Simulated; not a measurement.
`C[SiH2][GeH2][F]` + `BN` → `BN[SiH2]C` + `[F][GeH3]` at 500 K and 1 bar (cleavage of the Si–Ge bond).

Isolated molecules relaxed with PBE0-D4/def2-TZVP; ΔE leaves out vibrations. CCSD(T)/CBS is the MP2 limit (def2-TZVPP, def2-QZVPP) plus CCSD(T) − MP2 in def2-TZVPP, frozen cores. This one scheme is used for every species. For Ge outer-core shells are correlated without core-valence functions, which leaves a few kJ/mol of doubt a bond. Scalar relativity is left out up to krypton. Each species was taken in one conformer, which may not be the lowest.

| species | CCSD(T)/CBS energy (Eh) | H − E (kJ/mol) | S (J/(mol·K)) |
| --- | --- | --- | --- |
| `C[SiH2][GeH2][F]` | -2507.28809 | 238.9 | 435.2 |
| `BN` | -81.93499 | 148.8 | 257.4 |
| `BN[SiH2]C` | -411.50828 | 288.8 | 398.4 |
| `[F][GeH3]` | -2177.72589 | 90.4 | 283.2 |

H − E and S are ideal-gas, rigid-rotor, harmonic terms from PBE0-D4/def2-TZVP, for one conformer and one mirror image of each species. 1 Eh = 2625.50 kJ/mol, R = 8.31446 J/(mol·K).

Problem. By hand: ΔE, ΔH, ΔS and ΔG.

Solution. ΔE = (-411.50828) + (-2177.72589) − (-2507.28809) − (-81.93499) = -0.01109 Eh = -29.1 kJ/mol. Δ(H − E) = 288.8 + 90.4 − 238.9 − 148.8 = -8.5, so ΔH = -37.6 kJ/mol. ΔS = 398.4 + 283.2 − 435.2 − 257.4 = -11.0 J/(mol·K). ΔG = -37.6 − 500 × (-11.0)/1000 = -32.1 kJ/mol.

Problem. By hand: the equilibrium constant, and the temperature at which ΔG would vanish if ΔH and ΔS stayed fixed.

Solution. log₁₀ K = −ΔG/(RT ln 10) = 3.4. ΔG = 0 at ΔH/ΔS = 3418 K, far beyond where these terms or the molecules hold.

The number of gas molecules stays the same, so ΔS is small and ΔH decides. A doubt of 5 kJ/mol in ΔE shifts log₁₀ K by 0.5 here. Other conformers and mirror images would add mixing entropy, several J/(mol·K) or more a flexible species. Modes under 60 cm⁻¹, often nearly free rotors, make the harmonic entropy too high. These are equilibria of isolated gas molecules and say nothing of rates. Largest T1 diagnostic: 0.012 (customary marks: 0.02 for closed shells, 0.045 for open ones).

Wall-clock times of runs on species here (5 to 12 atoms): PBE0-D4/def2-TZVPP single point (4 runs), 0.65 to 5 s each on 2 to 4 threads; MP2/def2-QZVPP single point (2 runs), 8.5 to 20 s each on 2 to 4 threads; CCSD(T)/def2-QZVPP single point (2 runs), 17 to 18 s each on 2 threads, plus one NVIDIA H100 GPU for one of the runs; PBE0-D4/def2-TZVP vibrational analysis (4 runs), 9 s to 3.8 min each on 2 to 4 threads. The processor was Arm Neoverse V2 (where recorded). Some hosts and some GPUs were shared, and the program was a development build.
